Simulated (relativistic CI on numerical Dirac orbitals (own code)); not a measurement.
Radial parameters of Mt XCII

Method of calculation: Dirac-Coulomb-Breit CI, separate exchange-only KLI orbitals for each configuration, a model potential for QED, unscaled Slater integrals (own radial code, finite nucleus).

Slater integrals F^k, G^k are unscaled and averaged over j, outside the closed core [Ne]; ζ comes from projecting the Hamiltonian with its Breit term on Σ l·s of the shell.

- 3s2 3p5 3d: ζ(3p) = 1.348e+07, F^2(3p,3d) = 863920, G^1(3p,3d) = 913380, G^3(3p,3d) = 608050, ζ(3d) = 1.5024e+06 cm⁻¹; <r>(3p) = 0.1115, <r^2>(3p) = 0.01463, <r>(3d) = 0.1029, <r^2>(3d) = 0.01225 (bohr units).
- 3s 3p6 3d: G^2(3s,3d) = 776860, ζ(3d) = 1.5078e+06 cm⁻¹; <r>(3s) = 0.1069, <r^2>(3s) = 0.01324, <r>(3d) = 0.1029, <r^2>(3d) = 0.01225 (bohr units).
- 3s2 3p5 4s: ζ(3p) = 1.3548e+07, G^1(3p,4s) = 132400 cm⁻¹; <r>(3p) = 0.1112, <r^2>(3p) = 0.01456, <r>(4s) = 0.2051, <r^2>(4s) = 0.04775 (bohr units).

Averages of the first 10 configurations, taken without configuration mixing, which lowers the lowest level and can move excited configurations by several eV; other configurations of the list can lie among them:

```
Configuration  Parity  States  Average energy above the lowest level (eV)
      3s2 3p6    even       1                                         1.2
   3s2 3p5 3d     odd      60                                      1540.6
    3s 3p6 3d    even      20                                      3619.0
   3s2 3p5 4s     odd      12                                      6298.6
   3s2 3p5 4p    even      36                                      7109.7
   3s2 3p5 4d     odd      60                                      7738.3
   3s2 3p5 4f    even      84                                      8007.8
    3s 3p6 4s    even       4                                      8386.0
      3p6 3d2    even      45                                      7256.7
      3p5 3d3     odd     720                                      8790.8
```

Cost: the run behind this needed 1.1 s (wall time) on one thread of Intel Xeon 6975P-C (Granite Rapids). The host was shared with other jobs.
